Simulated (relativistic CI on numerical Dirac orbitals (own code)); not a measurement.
# Electric-dipole lines of Rf75+

Calculated at this level of theory: Dirac-Coulomb-Breit CI, orbitals from a KLI potential per configuration, model QED (radiative potential, 1s self-energy scaled to tabulated hydrogen-like ionisation energies), unscaled Slater integrals (own radial code, finite nucleus).

Configurations in the expansion (outside the closed core [Ar]): 3d10 4s, 3d10 4p, 3d10 4d, 3d10 4f, 3d10 5s, 3d10 5p, 3d10 5d, 3d10 5f, 3d10 5g, 3d9 4s2, 3d9 4p2, 3d8 4s 4p2, 3d10 6s, 3d9 4p 4d, 3d10 6p, 3d9 4s 4p, 3d8 4s 4d2, 3d9 4p 4f, 3d10 6d, 3d10 6f, 3d9 4d2, 3d8 4s 4f2, 3d9 4d 4f, 3d10 7s, 3d9 4s 4d, 3d9 4f2, 3d9 4s 4f, 3d10 8s, 3d8 4s2 4p, 3d9 4s 5s, 3d8 4s2 4d, 3d8 4s2 4f, 3d9 4s 5p, 3d8 4s 4p 4d, 3d9 4s 5d, 3d9 4s 5f. Levels of other configurations are missing.

```tsv
λ vac (Å)	Lower	Upper	A (s⁻¹)	log gf	S velocity/length
2.3457	3d10 4s 2S_1/2 [1]	3d9 4s 4f 2P°_3/2 [200]	4.62e+14	0.18	0.99
2.3486	3d10 4p 2P°_1/2 [2]	3d9 4p 4f 2P_1/2 [240]	1.76e+15	0.46	0.96
2.3496	3d10 4s 2S_1/2 [1]	3d9 4s 4f 2P°_1/2 [196]	1.72e+15	0.45	0.99
2.3501	3d10 4s 2S_1/2 [1]	3d9 4s 4f 2P°_3/2 [195]	1.25e+15	0.62	0.99
2.3515	3d10 4p 2P°_1/2 [2]	3d9 4p 4f 2D_3/2 [234]	1.80e+15	0.77	0.96
2.4835	3d10 4p 2P°_3/2 [3]	3d9 4p 4f 2S_1/2 [348]	1.38e+15	0.41	0.96
2.4844	3d10 4s 2S_1/2 [1]	3d9 4s 4f 2P°_1/2 [140]	1.34e+15	0.39	0.99
2.4856	3d10 4s 2S_1/2 [1]	3d9 4s 4f 2P°_3/2 [138]	1.37e+15	0.71	0.99
2.4857	3d10 4p 2P°_3/2 [3]	3d9 4p 4f 2D_5/2 [347]	1.38e+15	0.88	0.96
2.4866	3d10 4p 2P°_3/2 [3]	3d9 4p 4f 2P_3/2 [346]	1.25e+15	0.67	0.96
2.4869	3d10 4p 2P°_1/2 [2]	3d9 4p 4f 2D_3/2 [185]	1.42e+15	0.72	0.96
2.4872	3d10 4p 2P°_1/2 [2]	3d9 4p 4f 2P_1/2 [184]	1.37e+15	0.41	0.96
5.2203	3d10 4p 2P°_3/2 [3]	3d10 5d 2D_5/2 [12]	4.40e+13	0.03	1.01
5.5412	3d10 4d 2D_3/2 [4]	3d10 5f 2F°_5/2 [13]	8.14e+13	0.35	0.99
5.8032	3d10 4d 2D_5/2 [5]	3d10 5f 2F°_7/2 [14]	8.83e+13	0.55	0.99
6.3931	3d10 4f 2F°_5/2 [6]	3d10 5g 2G_7/2 [15]	1.50e+14	0.87	0.97
6.4893	3d10 4f 2F°_7/2 [7]	3d10 5g 2G_9/2 [16]	1.52e+14	0.98	0.97
10.917	3d10 5d 2D_5/2 [12]	3d10 6f 2F°_7/2 [43]	2.18e+13	0.49	1.00
13.801	3d9 4p2 2D_5/2 [23]	3d9 4p 4d 2F°_7/2 [85]	1.82e+13	0.62	1.03
13.803	3d9 4s 4p 2F°_5/2 [26]	3d9 4s 4d 2G_7/2 [107]	1.87e+13	0.63	1.02
13.819	3d9 4s 4p 2F°_7/2 [19]	3d9 4s 4d 2G_9/2 [55]	1.87e+13	0.73	1.02
13.893	3d10 4p 2P°_1/2 [2]	3d10 4d 2D_3/2 [4]	1.33e+13	0.19	1.02
14.852	3d9 4s2 2D_5/2 [17]	3d9 4s 4p 2D°_5/2 [41]	1.54e+13	0.49	0.92
14.939	3d9 4s2 2D_5/2 [17]	3d9 4s 4p 2F°_7/2 [39]	1.54e+13	0.61	0.92
15.055	3d9 4s 4d 2G_9/2 [55]	3d9 4p 4d 2H°_11/2 [209]	1.63e+13	0.82	1.02
15.068	3d10 4s 2S_1/2 [1]	3d10 4p 2P°_3/2 [3]	1.11e+13	0.18	0.97
28.968	3d10 5p 2P°_1/2 [9]	3d10 5d 2D_3/2 [11]	4.27e+12	0.33	1.01
31.452	3d10 5s 2S_1/2 [8]	3d10 5p 2P°_3/2 [10]	3.36e+12	0.30	1.01
32.809	3d10 4p 2P°_3/2 [3]	3d10 4d 2D_5/2 [5]	1.38e+12	0.13	1.02
67.234	3d10 5p 2P°_3/2 [10]	3d10 5d 2D_5/2 [12]	4.65e+11	0.28	1.01
```

Terms are leading LS components. Brackets give the number of a level in order of energy, since labels repeat. The list gives strong lines, with weight on those to low levels, among the lowest 400 of 3396 levels, so that lines to higher ones, which can be the strongest, are missing. Levels whose partners in the same complex of configurations lie outside the list can be far off, and so can their lines. Rates are taken at the computed energies, electric ones in the length gauge. A velocity-to-length ratio far from 1 marks an uncertain rate.

At this charge energies of transitions that change n are usually good to better than 1 %, and those within a shell (Δn = 0) to a few per cent.

LS names give the leading component of a level, which can be under half, so a name can repeat, a term be missing and a line seem to break the LS rules.

Timing: the run behind this took 3.1 s of wall time on one thread (processor not recorded).
